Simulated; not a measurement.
Geometry (Å), basis STO-3G:
```xyz
3

B      0.00000     0.00000    -1.12600
Cl     0.00000     0.00000     0.46628
H      0.00000     0.00000    -2.29672
```

Output of a run of the program:

```
WARN dft: RAYON_NUM_THREADS=1 ignored (pool sized by the plan → 1); use --threads N
Functional definition: HF
integrals: 0.00 GiB planned
169 factors; integrals over basis functions are off by at most 4.4e-5 eV
mean field: 0.04 GiB planned
mean field evaluation 1: about -13038.0487 eV, gradient 2.3e1 eV
mean field evaluation 2: about -13038.0476 eV, gradient 2.3e1 eV
mean field evaluation 4: about -13040.5435 eV, gradient 1.3e0 eV
mean field evaluation 8: about -13040.5499 eV, gradient 2.8e-6 eV
mean field evaluation 16: about -13040.5498 eV, gradient 6.9e-2 eV
mean field -13040.54986986 eV, -479.2313685152 hartree, gradient 8.0e-7 eV, S^2 0.000000; 1 other end points of the search recorded, 0 dependent functions left out
6 core orbitals not correlated
reference -13040.54986986 eV, -479.2313685152 hartree; 5, 5 occupied and 4, 4 virtual orbitals, 169 factors
second order -1.51321666 eV of doubles, -0.00000000 eV of singles
coupled cluster: 0.03 GiB planned
cycle   1  -1.62020989 eV  change   -1.1e-1 eV  update   8.6e-2
cycle   2  -1.77679343 eV  change   -1.6e-1 eV  update   2.4e-2
cycle   3  -1.81827614 eV  change   -4.1e-2 eV  update   1.5e-2
cycle   4  -1.81754770 eV  change    7.3e-4 eV  update   2.4e-3
cycle   5  -1.81762301 eV  change   -7.5e-5 eV  update   5.0e-4
cycle   6  -1.81750117 eV  change    1.2e-4 eV  update   1.1e-4
cycle   7  -1.81744093 eV  change    6.0e-5 eV  update   3.4e-5
cycle   8  -1.81745958 eV  change   -1.9e-5 eV  update   9.7e-6
cycle   9  -1.81746130 eV  change   -1.7e-6 eV  update   1.5e-6
perturbative correction -0.12151389 eV, -0.0044655531 hartree
Total energy: -13042.48884505 eV, -479.3026245391 hartree
```

**Question.** Write an input that produces this run.

**Answer.** Several could match; the one computed here: 
Input:
```yaml
crystal:
  periodic: [false, false, false]
  atoms:
    - {symbol: B, position_ang: [-0.00000000, -0.00000000, -1.12599825]}
    - {symbol: Cl, position_ang: [0.00000000, 0.00000000, 0.46627717]}
    - {symbol: H, position_ang: [-0.00000000, -0.00000000, -2.29672064]}
basis:
  gaussian:
    orbitals: STO-3G
total_charge: 1
magnetization: {spin_polarized: false}
correlation: {method: ccsd_t, electrons: outside_noble_gas}
```
